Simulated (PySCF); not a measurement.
Job file and geometry (Å, from GFN2-xTB) of an NMR shielding run on `InChI=1S/C2H4B.CH3O.Ga.H/c1-2-3;1-2;;/h1,3H2;1H3;;/q;-1;+1;`, GIAO PBE0/pcSseg-1 NMR shielding, non-relativistic, gas phase in PySCF; density fitting, a coarse starting grid and PySCF grid level 2 are the driver's defaults:

```
$ OMP_NUM_THREADS=1 python probes_run.py task.json out

{"job": {"kind": "nmr", "xc": "PBE0", "basis": "pcSseg-1"}, "charge": 0, "multiplicity": 1}
B     -1.734823    -1.004514     0.730607
C     -1.698608     0.402212     0.200479
C     -2.393290     1.486654    -0.084930
Ga     0.280902     0.809914    -0.268475
O      1.715246    -0.113449    -0.213045
C      2.807903    -1.002044    -0.108901
H     -1.557839    -1.191209     1.875259
H     -1.829004    -1.903015    -0.017448
H     -1.912385     2.385776    -0.485259
H     -3.462334     1.549459     0.056563
H      0.487023     2.277981    -0.812093
H      3.484106    -0.660783     0.678570
H      3.349488    -1.027203    -1.057458
H      2.462936    -2.010251     0.130794
```

**Question.** Write the output of this run.

**Answer.** 
```
coarse grid: 53096 points
cycle   1  E = -2143.0704130690  dE = -4.284e-02  |g| = 1.230e+00  |ddm| = 3.394e+00
cycle   2  E = -2142.5573149823  dE =  5.131e-01  |g| = 2.047e+00  |ddm| = 1.947e+00
cycle   3  E = -2143.2277400945  dE = -6.704e-01  |g| = 3.845e-01  |ddm| = 1.527e+00
cycle   4  E = -2143.2542204732  dE = -2.648e-02  |g| = 1.020e-01  |ddm| = 3.114e-01
cycle   5  E = -2143.2556389159  dE = -1.418e-03  |g| = 2.210e-02  |ddm| = 8.563e-02
cycle   6  E = -2143.2557351654  dE = -9.625e-05  |g| = 8.781e-03  |ddm| = 2.199e-02
cycle   7  E = -2143.2557518199  dE = -1.665e-05  |g| = 2.804e-03  |ddm| = 8.305e-03
cycle   8  E = -2143.2557538161  dE = -1.996e-06  |g| = 7.143e-04  |ddm| = 2.895e-03
final grid: 112312 points
cycle   9  E = -2143.2557438271  dE =  9.249e-08  |g| = 9.884e-04  |ddm| = 1.681e-03
cycle  10  E = -2143.2557434308  dE =  3.962e-07  |g| = 1.581e-03  |ddm| = 1.942e-03
cycle  11  E = -2143.2557440670  dE = -6.362e-07  |g| = 1.763e-04  |ddm| = 1.259e-03
cycle  12  E = -2143.2557440739  dE = -6.917e-09  |g| = 1.096e-05  |ddm| = 1.193e-04
cycle  13  E = -2143.2557440740  dE = -1.182e-11  |g| = 6.671e-06  |ddm| = 1.287e-05
converged SCF energy = -2143.2557440740

GIAO shielding tensors (ppm)
atom      isotropic    diamagn.    paramagn.     s11        s22        s33       span
  0 B       40.665     194.317    -153.651    -23.747     10.685    135.058    158.804
  1 C       -5.645     266.623    -272.268    -75.322    -21.414     79.801    155.123
  2 C       61.202     252.113    -190.910    -40.902     57.562    166.947    207.849
  3 Ga    1466.277    2643.228   -1176.952   1239.628   1533.253   1625.948    386.320
  4 O      254.055     404.357    -150.303    170.310    216.387    375.467    205.157
  5 C      125.060     240.033    -114.974     92.535     99.242    183.402     90.867
  6 H       24.769      30.260      -5.491     18.679     26.224     29.405     10.726
  7 H       24.774      30.397      -5.623     18.658     26.157     29.507     10.849
  8 H       25.826      30.905      -5.079     22.714     24.342     30.422      7.708
  9 H       25.092      28.311      -3.220     23.808     24.088     27.379      3.570
 10 H       26.132      29.837      -3.705     20.458     21.037     36.900     16.443
 11 H       27.235      27.570      -0.335     23.001     24.875     33.829     10.828
 12 H       27.182      27.415      -0.233     22.944     24.873     33.728     10.784
 13 H       27.218      29.121      -1.903     22.924     25.177     33.554     10.630
```

Relativistic effects, spin–orbit coupling among them, are left out; they matter for Ga and for the light atoms bonded to it.

Size and cost of the density-fitted run: 166 basis functions, 41 s wall time on 1 thread of an Arm Neoverse N1, shared host; peak memory 0.82 GiB.
